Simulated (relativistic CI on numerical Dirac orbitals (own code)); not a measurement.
## Energy levels of Th⁸²⁺

These numbers are calculated, not measured: Dirac-Coulomb-Breit CI, separate exchange-only KLI orbitals for each configuration, model QED (radiative potential, 1s self-energy scaled to tabulated hydrogen-like ionisation energies), unscaled Slater integrals (own radial code, finite nucleus).

Configuration list (outside the closed core 1s2): 2s2 2p4, 2s 2p5, 2p6, 2s2 2p3 3s, 2s2 2p3 3p, 2p5 3s, 2s2 2p3 3d, 2p5 3p, 2p5 3d, 2s 2p4 3s, 2s 2p4 3p, 2s 2p4 3d, 2s2 2p3 4s, 2s2 2p3 4p, 2s2 2p3 4d, 2s2 2p3 4f, 2s2 2p2 3s2, 2s2 2p2 3s 3p, 2s2 2p3 5s, 2s2 2p2 3s 3d, 2s2 2p3 5p, 2s2 2p2 3p2, 2s2 2p3 5d, 2s2 2p3 5f, 2s2 2p3 5g, 2s 2p4 4s, 2s2 2p2 3p 3d, 2s 2p4 4p, 2s 2p4 4d, 2s 2p3 3s2, 2s 2p4 4f, 2s2 2p2 3d2, 2s 2p3 3s 3p, 2s 2p3 3s 3d, 2s 2p3 3p2, 2s 2p3 3p 3d. Levels of other configurations are missing.

| No. | Configuration | Term | J | E (10³ cm⁻¹) | % | jj configuration (%) |
| --- | --- | --- | --- | --- | --- | --- |
| 41 | 2s 2p4(1S)<2S> 3s | 3S | 1 | 136348 | 66 | 2s 2p3/2^2 3s (100) |
| 42 | 2s 2p4(3P)<2P> 3s | 1P | 1 | 136434 | 35 | 2s 2p3/2^2 3s (100) |
| 43 | 2s 2p4(3P)<2P> 3s | 3P | 2 | 136520 | 58 | 2s 2p3/2^2 3s (100) |
| 44 | 2s 2p4(3P)<4P> 3p | 3D° | 3 | 136594 | 41 | 2s 2p3/2^2 3p1/2 (100) |
| 45 | 2s 2p4(3P)<4P> 3p | 5P° | 2 | 136600 | 29 | 2s 2p3/2^2 3p1/2 (100) |
| 46 | 2s 2p4(1S)<2S> 3s | 1S | 0 | 136771 | 65 | 2s 2p3/2^2 3s (99) |
| 47 | 2s 2p4(1S)<2S> 3p | 3P° | 1 | 137739 | 50 | 2s 2p3/2^2 3p1/2 (100) |
| 48 | 2s 2p4(3P)<2P> 3p | 3P° | 1 | 137754 | 33 | 2s 2p3/2^2 3p1/2 (100) |
| 49 | 2s 2p4(1S)<2S> 3p | 3P° | 0 | 137755 | 77 | 2s 2p3/2^2 3p1/2 (100) |
| 50 | 2s 2p4(3P)<2P> 3p | 3D° | 2 | 137763 | 30 | 2s 2p3/2^2 3p1/2 (100) |
| 51 | 2p3(4S°) 3p | 5P | 3 | 140829 | 55 | 2p1/2 2p3/2^2 3p3/2 (100) |
| 52 | 2p3(4S°) 3p | 3P | 0 | 140838 | 100 | 2p1/2 2p3/2^2 3p3/2 (100) |
| 53 | 2p3(4S°) 3p | 3P | 2 | 140856 | 39 | 2p1/2 2p3/2^2 3p3/2 (100) |
| 54 | 2p3(2D°) 3p | 1P | 1 | 140971 | 53 | 2p1/2 2p3/2^2 3p3/2 (100) |
| 55 | 2p3(2D°) 3p | 3F | 4 | 140998 | 100 | 2p1/2 2p3/2^2 3p3/2 (100) |
| 56 | 2p3(2D°) 3p | 3D | 3 | 141006 | 71 | 2p1/2 2p3/2^2 3p3/2 (100) |
| 57 | 2p3(2D°) 3p | 3P | 1 | 141426 | 78 | 2p1/2 2p3/2^2 3p3/2 (100) |
| 58 | 2p3(2D°) 3p | 1D | 2 | 141516 | 51 | 2p1/2 2p3/2^2 3p3/2 (100) |
| 59 | 2p3(2P°) 3p | 3P | 1 | 141764 | 52 | 2p1/2 2p3/2^2 3p3/2 (100) |
| 60 | 2p3(2P°) 3p | 3D | 2 | 141768 | 42 | 2p1/2 2p3/2^2 3p3/2 (100) |
| 61 | 2p3(4S°) 3d | 5D° | 1 | 142150 | 48 | 2p1/2 2p3/2^2 3d3/2 (100) |
| 62 | 2p3(2D°) 3d | 3F° | 2 | 142157 | 41 | 2p1/2 2p3/2^2 3d3/2 (100) |
| 63 | 2p3(4S°) 3d | 5D° | 0 | 142174 | 55 | 2p1/2 2p3/2^2 3d3/2 (100) |
| 64 | 2p3(2D°) 3d | 3G° | 3 | 142195 | 42 | 2p1/2 2p3/2^2 3d3/2 (100) |
| 65 | 2p3(2D°) 3d | 3G° | 4 | 142290 | 50 | 2p1/2 2p3/2^2 3d3/2 (100) |
| 66 | 2p3(2D°) 3d | 3F° | 3 | 142450 | 39 | 2p1/2 2p3/2^2 3d3/2 (100) |
| 67 | 2p3(2D°) 3d | 3D° | 2 | 142486 | 40 | 2p1/2 2p3/2^2 3d3/2 (99) |
| 68 | 2p3(2D°) 3d | 3P° | 1 | 142545 | 47 | 2p1/2 2p3/2^2 3d3/2 (100) |
| 69 | 2p3(2P°) 3d | 3F° | 2 | 142922 | 72 | 2p1/2 2p3/2^2 3d3/2 (99) |
| 70 | 2p3(2P°) 3d | 3D° | 1 | 143139 | 49 | 2p1/2 2p3/2^2 3d3/2 (99) |
| 71 | 2p3(4S°) 3d | 5D° | 4 | 143972 | 54 | 2p1/2 2p3/2^2 3d5/2 (98) |
| 72 | 2p3(2D°) 3d | 3D° | 3 | 144003 | 50 | 2p1/2 2p3/2^2 3d5/2 (99) |
| 73 | 2p3(2D°) 3d | 3F° | 4 | 144164 | 74 | 2p1/2 2p3/2^2 3d5/2 (99) |
| 74 | 2p3(2D°) 3d | 3G° | 5 | 144174 | 100 | 2p1/2 2p3/2^2 3d5/2 (100) |
| 75 | 2p3(4S°) 3d | 3D° | 1 | 144211 | 53 | 2p1/2 2p3/2^2 3d5/2 (100) |
| 76 | 2p3(2D°) 3d | 1S° | 0 | 144300 | 57 | 2p1/2 2p3/2^2 3d5/2 (99) |
| 77 | 2p3(4S°) 3d | 3D° | 2 | 144401 | 64 | 2p1/2 2p3/2^2 3d5/2 (99) |
| 78 | 2p3(2D°) 3d | 3S° | 1 | 144501 | 41 | 2p1/2 2p3/2^2 3d5/2 (97) |
| 79 | 2p3(2D°) 3d | 1F° | 3 | 144537 | 48 | 2p1/2 2p3/2^2 3d5/2 (97) |
| 80 | 2p3(2D°) 3d | 1D° | 2 | 144562 | 52 | 2p1/2 2p3/2^2 3d5/2 (99) |
| 81 | 2s 2p4(3P)<4P> 3p | 5D° | 4 | 144801 | 67 | 2s 2p3/2^2 3p3/2 (97) |
| 82 | 2s 2p4(3P)<4P> 3p | 3D° | 3 | 144832 | 48 | 2s 2p3/2^2 3p3/2 (96) |
| 83 | 2p3(2P°) 3d | 3P° | 2 | 144897 | 47 | 2p1/2 2p3/2^2 3d5/2 (99) |
| 84 | 2p3(2P°) 3d | 3F° | 3 | 144930 | 44 | 2p1/2 2p3/2^2 3d5/2 (100) |
| 85 | 2s 2p4(3P)<4P> 3p | 3S° | 1 | 144944 | 36 | 2s 2p3/2^2 3p3/2 (98) |
| 86 | 2s 2p4(3P)<4P> 3p | 3P° | 2 | 145275 | 43 | 2s 2p3/2^2 3p3/2 (99) |
| 87 | 2s 2p4(1D)<2D> 3p | 3P° | 0 | 145969 | 62 | 2s 2p3/2^2 3p3/2 (99) |
| 88 | 2s 2p4(3P)<2P> 3p | 3D° | 3 | 145994 | 57 | 2s 2p3/2^2 3p3/2 (100) |
| 89 | 2s 2p4(1S)<2S> 3p | 3P° | 2 | 146024 | 50 | 2s 2p3/2^2 3p3/2 (99) |
| 90 | 2s 2p4(3P)<4P> 3d | 5D | 2 | 146101 | 31 | 2s 2p3/2^2 3d3/2 (100) |
| 91 | 2s 2p4(1S)<2S> 3p | 1P° | 1 | 146101 | 42 | 2s 2p3/2^2 3p3/2 (100) |
| 92 | 2s 2p4(3P)<4P> 3d | 5D | 3 | 146112 | 29 | 2s 2p3/2^2 3d3/2 (99) |
| 93 | 2s 2p4(3P)<4P> 3d | 3F | 4 | 146120 | 42 | 2s 2p3/2^2 3d3/2 (100) |
| 94 | 2s 2p4(3P)<4P> 3d | 5P | 1 | 146133 | 48 | 2s 2p3/2^2 3d3/2 (100) |
| 95 | 2s 2p4(3P)<2P> 3p | 3P° | 2 | 146154 | 60 | 2s 2p3/2^2 3p3/2 (99) |
| 96 | 2s 2p4(3P)<2P> 3p | 1P° | 1 | 146482 | 36 | 2s 2p3/2^2 3p3/2 (99) |
| 97 | 2s 2p4(1S)<2S> 3d | 3D | 1 | 147167 | 75 | 2s 2p3/2^2 3d3/2 (99) |
| 98 | 2s 2p4(1S)<2S> 3d | 3D | 2 | 147246 | 42 | 2s 2p3/2^2 3d3/2 (99) |
| 99 | 2s 2p4(3P)<2P> 3d | 3F | 3 | 147252 | 31 | 2s 2p3/2^2 3d3/2 (99) |
| 100 | 2s 2p4(3P)<2P> 3d | 3P | 0 | 147306 | 78 | 2s 2p3/2^2 3d3/2 (95) |
| 101 | 2s 2p4(1S)<2S> 3d | 3D | 2 | 147318 | 36 | 2s 2p3/2^2 3d3/2 (98) |
| 102 | 2s 2p4(1S)<2S> 3d | 3D | 1 | 147369 | 42 | 2s 2p3/2^2 3d3/2 (100) |
| 103 | 2p3(2P°) 4s | 3P° | 2 | 147679 | 49 | 2p3/2 4s (99) |
| 104 | 2p3(2P°) 4s | 1P° | 1 | 147709 | 33 | 2p3/2 4s (99) |
| 105 | 2s 2p4(3P)<4P> 3d | 5F | 5 | 147881 | 68 | 2s 2p3/2^2 3d5/2 (100) |
| 106 | 2s 2p4(1D)<2D> 3d | 3F | 4 | 147930 | 48 | 2s 2p3/2^2 3d5/2 (100) |
| 107 | 2p3(2P°) 4p | 3P | 1 | 148233 | 32 | 2p3/2 4p1/2 (96) |
| 108 | 2s 2p4(3P)<4P> 3d | 3P | 0 | 148236 | 71 | 2s 2p3/2^2 3d5/2 (95) |
| 109 | 2p3(2P°) 4p | 3D | 2 | 148239 | 25 | 2p3/2 4p1/2 (98) |
| 110 | 2s 2p4(3P)<4P> 3d | 3D | 3 | 148292 | 43 | 2s 2p3/2^2 3d5/2 (99) |

Energies count from the lowest computed level; ° marks odd parity. Percentages are summed over parent terms; the parents shown are those of the largest component, closed shells are left out there, and <> holds an intermediate term. Filled j subshells are mostly left out of the jj labels.

The mean weight of the leading LS term, summed over parents, in these 70 levels is 52 %, and that of the leading jj configuration (from the same eigenvectors) 99 %, so jj coupling describes them better and the LS labels are nominal.

At this charge energies of transitions that change n are usually good to better than 1 %, and those within a shell (Δn = 0) to a few per cent.

LS names give the leading component of a level, which can be under half, so a name can repeat, a term be missing and a line seem to break the LS rules.

Timing: the calculation behind this needed 4.5 s of wall time on one thread (processor not recorded).
